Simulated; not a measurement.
A nudged elastic band was laid between two geometries of Cl2GaHO + H2 (7 atoms, charge 0, multiplicity 1).

The calculation used an electronic-structure code, RKS PBE-D4/def2-SVP.

| Property | Result |
| --- | --- |
| movable images | 7 |
| climbing image | yes |
| spring | 5.0 eV/Å² |
| optimiser | quadratic models (default) |
| start path | through a guess of the saddle point |
| force threshold | 0.05 eV/Å |
| iteration limit | 60 |
| end points | relaxed |

Image 0:

```xyz
7
Properties=species:S:1:pos:R:3
Ga -0.009 -0.236 0.152
O 0.010 -0.608 1.903
H -0.897 -0.595 2.265
Cl 1.834 -0.332 -0.929
Cl -1.852 0.154 -0.888
H 0.357 2.391 0.665
H 0.354 2.012 1.338
```

Image 8:

```xyz
7
Properties=species:S:1:pos:R:3
Ga 0.219 0.685 -0.182
O 0.064 0.089 1.871
H -0.836 -0.310 1.799
Cl 1.785 -0.624 -0.916
Cl -1.818 -0.129 -0.472
H 0.413 2.234 -0.082
H -0.030 0.841 2.488
```

**Question.** What changes between the two ends?

**Answer.** Bonds broken: H6–H7. Bonds formed: Ga1–H6, O2–H7. Cl2GaHO + H2 becomes Cl2GaH3O.

**Question.** Give the energies along the band, and the barrier.

**Answer.** The forces met the threshold. The highest image is number 3 of 0 to 8, 66.4 kJ/mol above the first end and 119.2 kJ/mol above the last; the last end lies 52.8 kJ/mol below the first. A vibrational analysis at the climbing image gives one clearly imaginary mode, 1029i cm⁻¹: a first-order saddle point. The orbitals stay closed-shell, which can raise the energy where a bond breaks towards radicals; this wasn't checked here.

```tsv
image	path coordinate (Å)	energy (kJ/mol)	H6–H7 (Å)	Ga1–H6 (Å)	O2–H7 (Å)
0	0.00	0.0	0.77	2.70	2.70
1	0.44	3.8	0.78	2.47	2.27
2	0.88	28.8	0.81	2.13	1.81
3	1.31	66.4	1.00	1.84	1.36
4	1.68	18.2	1.37	1.68	1.06
5	2.05	-23.5	1.80	1.59	0.99
6	2.42	-40.6	2.24	1.57	0.98
7	2.79	-49.6	2.63	1.57	0.98
8	3.16	-52.8	2.96	1.56	0.98
```

**Question.** What is the geometry of the highest image?

**Answer.** 
```xyz
7
Properties=species:S:1:pos:R:3
Ga 0.082 0.248 -0.014
O 0.076 -0.042 1.901
H -0.787 -0.326 2.266
Cl 1.874 -0.339 -1.038
Cl -1.863 0.081 -0.928
H 0.271 1.897 0.779
H 0.144 1.266 1.539
```

**Question.** What are the harmonic wavenumbers there?

**Answer.** 1029i, 117, 134, 172, 301, 381, 447, 493, 590, 761, 852, 1277, 1656, 1896, 3680 cm⁻¹.

The band took 10 iterations and roughly 4 core-minutes.

The run took 120 s on 2 threads of Arm Neoverse V1, on a shared host, peak memory 0.16 GiB.
